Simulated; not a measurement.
`NC(F)(F)N[SiH3]` + `CNB[SiH3]` → `CN([SiH3])B[SiH3]` + `NC(N)(F)F`  (ligand exchange at the Si–N bond)

Calculated with an electronic-structure code (gas phase, PBE0-D4/def2-TZVP geometries, no zero-point term in ΔE). CCSD(T)/CBS adds triple-zeta CCSD(T) − MP2 to the extrapolated MP2 energy (def2 sets, frozen cores). Functionals use def2-TZVPP. B3LYP here is the variant with VWN-RPA as its local correlation; programs differ in this. Each species was taken in one conformer, which may not be the lowest.

`NC(F)(F)N[SiH3]`:

```xyz
12

N     0.018   -1.256   -0.826
C    -0.974   -0.490   -0.184
F    -1.428   -1.233    0.877
F    -2.108   -0.302   -0.945
N    -0.468    0.751    0.190
Si    1.192    0.972    0.657
H     0.235   -0.878   -1.738
H    -0.259   -2.225   -0.898
H    -1.176    1.409    0.474
H     1.219    2.337    1.244
H     2.102    0.934   -0.515
H     1.649   -0.018    1.663
```

`CNB[SiH3]`:

Cartesian coordinates in Å:
```
C 0.477 0.051 2.079
N 0.258 -0.290 0.690
B -0.246 0.534 -0.300
Si -0.469 -0.149 -2.182
H -0.109 -0.591 2.743
H 0.175 1.084 2.241
H 1.532 -0.050 2.351
H 0.515 -1.240 0.463
H -0.539 1.657 0.011
H -1.890 -0.076 -2.631
H 0.334 0.645 -3.156
H -0.037 -1.575 -2.309
```

`CN([SiH3])B[SiH3]`:

Cartesian coordinates in Å:
```
C 1.787 0.011 -1.154
N 0.586 -0.012 -0.322
Si 0.852 -0.540 1.329
B -0.660 0.362 -0.831
Si -2.393 0.368 0.224
H 2.229 -0.987 -1.233
H 2.543 0.681 -0.732
H 1.532 0.360 -2.155
H -0.434 -0.527 2.060
H 1.430 -1.910 1.316
H 1.832 0.369 1.980
H -0.691 0.704 -1.985
H -2.754 -0.986 0.740
H -3.517 0.825 -0.640
H -2.343 1.282 1.403
```

`NC(N)(F)F`:

Cartesian coordinates in Å:
```
N -0.482 0.294 1.103
C 0.322 -0.123 0.033
N -0.349 0.022 -1.189
F 1.511 0.561 -0.074
F 0.722 -1.411 0.305
H -0.750 1.262 0.991
H -0.017 0.149 1.988
H -1.202 -0.519 -1.192
H 0.245 -0.236 -1.964
```

Task: Is it downhill or uphill in electronic energy at CCSD(T)/CBS, and by how much? (Best estimate.)

Result: the program gave: Uphill: ΔE = +0.16 eV.

Task: What do these levels give: r2SCAN-D4, B3LYP, SCS-MP2/def2-TZVPP, HF/def2-QZVPP, SCS-MP2/def2-QZVPP, HF/CBS(def2)? (An estimate is asked.)

Result: the program gave: r2SCAN-D4 0.20, B3LYP 0.25, SCS-MP2/def2-TZVPP 0.17, HF/def2-QZVPP 0.24, SCS-MP2/def2-QZVPP 0.17, HF/CBS(def2) 0.24 eV.

Largest T1 diagnostic among the species: 0.014.

The D4 term adds −0.06 eV with B3LYP and −0.03 eV with PBE0; it sums over pairs of atoms, weighted by their polarisabilities, and B3LYP, whose exchange is more repulsive, gets the larger term. In def2-TZVPP, CCSD(T) changes the Hartree–Fock value by −0.08 eV (the triples alone add −0.02 eV) and MP2 changes it by −0.09 eV.

Wall times of runs on species here (9 to 15 atoms): PBE0-D4/def2-TZVPP single point (4 runs), 1.2 to 9.6 s each on 2 to 4 threads; r2SCAN-D4/def2-TZVPP single point (4 runs), 1.9 to 12 s each on 2 to 4 threads; PBE0-D4/def2-TZVP relaxation (4 runs), 9.5 to 92 s each on 2 to 4 threads; MP2/def2-QZVPP single point (4 runs), 9 to 61 s each on 2 to 4 threads; PBE0-D4/def2-TZVP vibrational analysis (2 runs), 53 s to 3.5 min each on 2 threads; CCSD(T)/def2-TZVPP single point (4 runs), 93 s to 9.9 min each on 2 to 4 threads. They ran on various AMD EPYC, Arm Neoverse and Intel Xeon processors. The hosts were shared, and the program was a development build.
